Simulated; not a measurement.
All-electron atom: the hassium ion Hs14+ in [Hg] 5f(5/2: 5, 7/2: 7) 6p(1/2: 2, 3/2: 0) (not the ground configuration).

All-electron calculation, Dirac Kohn-Sham, relativistic LDA (MacDonald-Vosko exchange, VWN5 correlation), spin-unpolarised, spherical densities, finite nucleus; Fermi nuclear charge, rms radius 5.97 fm (estimated from 0.836 A^(1/3) + 0.57 fm). Program: a radial shooting solver on a logarithmic mesh with Libxc functionals.

Energy parts (eV):
| part | energy |
|---|---|
| total | -1160691.73 |
| kinetic | 1584045.05 |
| electron-nucleus | -3127105.48 |
| Hartree | 395792.97 |
| exchange-correlation | -13424.28 |

Orbitals (lengths in bohr, moments of r in powers of bohr; <r^-3> diverges for s and p1/2):
orbital  occ.  eigenvalue (eV)  <r^-3>      <r>
1s1/2       2        -172196.8       -  0.01059
2s1/2       2        -34587.53       -  0.04345
2p1/2       2        -33635.93       -  0.03412
2p3/2       4        -24972.53   63540  0.04671
3s1/2       2        -9359.019       -   0.1144
3p1/2       2        -8903.761       -   0.1062
3p3/2       4        -6822.948   16970   0.1286
3d3/2       4        -6114.986    3078   0.1097
3d5/2       6        -5740.010    2120   0.1160
4s1/2       2        -2791.487       -   0.2456
4p1/2       2        -2572.206       -   0.2414
4p3/2       4        -1986.968    4889   0.2829
4d3/2       4        -1645.219   862.0   0.2745
4d5/2       6        -1546.276   573.2   0.2858
4f5/2       6        -1094.230   154.5   0.2654
4f7/2       8        -1065.413   140.9   0.2707
5s1/2       2        -876.9073       -   0.4881
5p1/2       2        -780.8296       -   0.4975
5p3/2       4        -615.8619    1375   0.5794
5d3/2       4        -475.1109   217.6   0.6148
5d5/2       6        -450.6699   142.2   0.6394
6s1/2       2        -332.3466       -   0.9673
6p1/2       2        -296.4660       -    1.017
5f5/2       5        -284.3961   28.49   0.7370
5f7/2       7        -279.2381   25.70   0.7508
6p3/2       0        -255.0531   353.1    1.165

The highest occupied level is 5f7/2 at -279.24 eV. Summed over all electrons, <r^2> = 22.12 bohr^2, which gives a Langevin (diamagnetic) susceptibility term of -17.5 x 10^-6 cm^3/mol.

Time and hardware: the run behind this needed 0.19 s of wall time on one thread (processor not recorded).
